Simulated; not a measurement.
The numbers below are computed, except where a source is named.
All-electron atom: the tantalum ion Ta60+ in [Ne] 3s1 3p1 4s1 (not the ground configuration). Level of theory: Dirac Kohn-Sham, PBE, spin-unpolarised, spherical densities, point nucleus; open shells fill j = l - 1/2 first (a radial shooting solver on a logarithmic mesh with Libxc functionals).

Unscreened Slater integrals over Kohn-Sham orbitals (eV). Large and small components are both included. Empty in this configuration: 3p3/2.

| integral | value |
|---|---|
| F0(4s1/2,4s1/2) | 70.462 |
| F0(4s1/2,3p1/2) | 87.077 |
| G1(4s1/2,3p1/2) | 9.3682 |
| F0(4s1/2,3s1/2) | 85.815 |
| G0(4s1/2,3s1/2) | 7.4138 |
| F0(4s1/2,2p3/2) | 99.591 |
| G1(4s1/2,2p3/2) | 5.7696 |
| F0(4s1/2,3p3/2) | 85.888 |
| G1(4s1/2,3p3/2) | 9.1802 |
| F0(3p1/2,3p1/2) | 140.25 |
| F0(3p1/2,3s1/2) | 135.15 |
| G1(3p1/2,3s1/2) | 83.455 |
| F0(3p1/2,2p3/2) | 183.09 |
| G2(3p1/2,2p3/2) | 20.357 |
| F0(3p1/2,3p3/2) | 135.66 |
| G2(3p1/2,3p3/2) | 65.493 |
| F0(3s1/2,3s1/2) | 131.14 |
| F0(3s1/2,2p3/2) | 171.06 |
| G1(3s1/2,2p3/2) | 17.847 |
| F0(3s1/2,3p3/2) | 131.23 |
| G1(3s1/2,3p3/2) | 84.367 |
| F0(2p3/2,2p3/2) | 346.84 |
| F2(2p3/2,2p3/2) | 165.38 |
| F0(2p3/2,3p3/2) | 173.83 |
| F2(2p3/2,3p3/2) | 46.426 |
| G0(2p3/2,3p3/2) | 18.628 |
| G2(2p3/2,3p3/2) | 20.575 |
| F0(3p3/2,3p3/2) | 131.66 |
| F2(3p3/2,3p3/2) | 65.375 |

The calculation behind this took 0.11 s of wall time on one thread (processor not recorded).
